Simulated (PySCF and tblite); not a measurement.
Electronic barriers of bond rotations, on GFN2-xTB stationary points: by GFN2-xTB itself (tblite) and by PBE0/pcSseg-1 + D3(BJ) single points (PySCF). Paths on which the two differ by 5 kcal/mol or more were left out, since the structures then suit only one of them.

```tsv
molecule	motion	GFN2-xTB (kcal/mol)	DFT (kcal/mol)
[CH2:1]=[CH:2][CH2:3][CH2:4][CH2:5][OH:6]	rotation about the C4–C5 bond (torsion C3–C4–C5–O6 from 62° to 177°, rising)	2.5	4.1
[CH2:1]=[CH:2][C:3](=[O:4])[NH:5][CH3:6]	rotation about the C2–C3 bond (torsion C1–C2–C3–O4 from 0° to 146°, rising)	2.9	5.2
[cH:1]1[cH:2][se:3][c:4]([CH:5]2[CH2:6][CH2:7]2)[n:8]1	rotation about the C4–C5 bond (torsion Se3–C4–C5–C6 from -35° to 146°, rising)	3.6	1.7
[CH3:1][S:2][S:3][CH:4]([CH3:5])[CH3:6]	rotation about the S2–S3 bond (torsion C1–S2–S3–C4 from 100° to 260°, rising)	4.4	7.1
[CH3:1][S:2]/[C:3]([CH3:4])=[CH:5]/[CH:6]=[O:7]	rotation about the C3–S2 bond (torsion C4–C3–S2–C1 from -180° to 0°, rising)	6.7	6.2
[CH3:1][S:2][S:3][CH2:4][CH:5]([CH3:6])[CH3:7]	rotation about the S2–S3 bond (torsion C1–S2–S3–C4 from -90° to 101°, rising)	10.2	11.6
[O:1]=[CH:2]/[CH:3]=[CH:4]\[SH:5]	rotation about the C2–C3 bond (torsion O1–C2–C3–C4 from 0° to 180°, rising)	11.9	?
[CH3:1][C:2](=[O:3])[NH:4][C:5]([C:6]#[N:7])=[C:8]([F:9])[F:10]	rotation about the C2–N4 bond (torsion C1–C2–N4–C5 from -180° to 0°, rising)	12.3	13.9
[CH3:1][NH:2]/[CH:3]=[CH:4]/[CH:5]=[S:6]	rotation about the C4–C5 bond (torsion C3–C4–C5–S6 from 0° to 180°, rising)	16.5	18.6
```

Task: Fit a straight line to the complete rows and predict the DFT barrier of O=C/C=C\S.

Result: DFT = 0.67 + 1.067·GFN2 (8 points, rms 1.4 kcal/mol, correlation 0.963). At 11.9 this gives 13.4 kcal/mol; the calculation itself gave 14.0 kcal/mol, so the fit is off by 0.6.

For scale, the study of O=C/C=C\S took 24 s on 1 thread of AMD EPYC 7R43 64-Core (shared host) (rough), peak memory 0.52 GiB, launched as `OMP_NUM_THREADS=1 python ens_run.py task.json out`.
